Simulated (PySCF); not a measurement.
Compound: C2H6ClFSi.
Numbering: `[CH3:1][SiH2:2][C@@H:3]([F:4])[Cl:5]`

The computed photoelectron lines, unassigned: C 1s: 290.51 (area 1), 293.93 (area 1) eV; F 1s: 692.82 eV; Si 1s: 1846.77 eV; Si 2p3/2: 107.03 eV; Cl 1s: 2828.72 eV; Cl 2p3/2: 206.15 eV.

Method: PySCF, delta-SCF UKS SCAN, pcX-2 on the ionised atom, pcseg-1 elsewhere, spin-free X2C. Geometry: GFN2-xTB, one conformer, isolated molecule.

(1) Order the carbon atoms by C 1s binding energy.

Results:

(1) 290.51 eV: C1 (Si-methyl carbon); 293.93 eV: C3 (sp3 C–F carbon). Lowest listed C 1s: C1, bonded to 3 H and Si. Highest, 3.42 eV above it: C3, bonded to F, Cl, H and Si.

Bonded neighbours of each site: C1: 3 H and Si; Si2: 2 C and 2 H; C3: F, Cl, H and Si; F4: C; Cl5: C.

Which effective nuclear charge Zeff reproduces each element's mean 1s value in the hydrogen-like formula E = 13.606 eV × Zeff²?

C (Z = 6): mean 292.2 eV, Zeff = 4.63, Z − Zeff = 1.37; F (Z = 9): mean 692.8 eV, Zeff = 7.14, Z − Zeff = 1.86; Si (Z = 14): mean 1846.8 eV, Zeff = 11.65, Z − Zeff = 2.35; Cl (Z = 17): mean 2828.7 eV, Zeff = 14.42, Z − Zeff = 2.58. Means run over the listed sites, weighted by atom count.

Spin–orbit and ligand-field terms were added within each 2p shell after the spin-free SCF. 2p1/2 minus 2p3/2 (ligand field included): Si 0.62 eV, Cl 1.65 eV.

The values belong to the conformer `[CH3:1][SiH2:2][C@@H:3]([F:4])[Cl:5]`: C1–Si2–C3–F4 -59°.

Cost: the PySCF run behind this (11 atoms in its input) took 49 s of wall time on one thread of Arm Neoverse V1, with a peak memory of 0.44 GiB. The host was shared with other jobs, which can slow a run.
